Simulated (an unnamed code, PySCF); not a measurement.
Reaction 5 R1 + R2 → P1 + 2 P2 + P3 + 2 P4, each structure at its B3LYP-D3(BJ)/def2-TZVP stationary point, reached from a drawn start (curvature not checked).
P1: CH4 (SMILES C), charge 0, multiplicity 1.
R1: H2 (SMILES [H][H]), charge 0, multiplicity 1.
P2: HCl (SMILES Cl), charge 0, multiplicity 1.
P3, NH3 (SMILES N) (charge 0, multiplicity 1):
```xyz
4

N      0.00000    -0.00002     0.27907
H      0.00000     0.94280    -0.09306
H      0.81651    -0.47144    -0.09305
H     -0.81651    -0.47144    -0.09305
```
P4: SiH4 (SMILES [SiH4]), charge 0, multiplicity 1.
R2, CH7Cl2NSi2 (SMILES C[Si](Cl)(Cl)N[SiH3]) (charge 0, multiplicity 1):
```xyz
13

Si    -0.67759     0.16791     0.60593
N      0.70287    -0.52099    -0.11765
Si     2.28976     0.16081    -0.35821
C     -2.25223    -0.19308    -0.29555
Cl    -0.32740     2.19920     0.67086
Cl    -0.91043    -0.48600     2.55719
H      0.63998    -1.51234    -0.30868
H      3.14471    -0.95093    -0.83406
H      2.26756     1.23391    -1.37554
H      2.84526     0.71326     0.89627
H     -3.10144     0.26128     0.21535
H     -2.19999     0.19805    -1.31260
H     -2.42104    -1.27108    -0.34321
```

P less R. No zero-point or thermal terms. One arrangement of each flexible species, with no search for the lowest.

Correlated levels freeze the cores. CBS: X⁻³ extrapolation of the correlation energy, Hartree–Fock from the larger set.

Codes used: unnamed code (Gaussian basis) for Hartree–Fock, density functionals and correlated methods; PySCF for the D3/D4 terms. All values are computed, each at the level named.

PBE/def2-TZVPP gives 183.4 kJ/mol for the reaction energy.

Question: Predict the shift from PBE, with its sign, for: PBE-D3(BJ)/def2-TZVPP, r2SCAN/def2-TZVPP, PBE0/def2-TZVPP, wB97M-V/def2-TZVPP, B2PLYP/def2-TZVPP, MP2/CBS(cc-pV(T+d)Z, cc-pV(Q+d)Z), MP2/CBS(cc-pV(T+d)Z, cc-pV(Q+d)Z) + ΔCCSD(T)/cc-pV(T+d)Z.

Answer: PBE-D3(BJ)/def2-TZVPP 24.8; r2SCAN/def2-TZVPP 40.7; PBE0/def2-TZVPP -2.2; wB97M-V/def2-TZVPP 36.9; B2PLYP/def2-TZVPP 10.0; MP2/CBS(cc-pV(T+d)Z, cc-pV(Q+d)Z) 79.7; MP2/CBS(cc-pV(T+d)Z, cc-pV(Q+d)Z) + ΔCCSD(T)/cc-pV(T+d)Z 37.6 kJ/mol. 6 of 7 lie above PBE; the widest gap is to MP2/CBS(cc-pV(T+d)Z, cc-pV(Q+d)Z).

The unnamed code is a program for electronic structure.
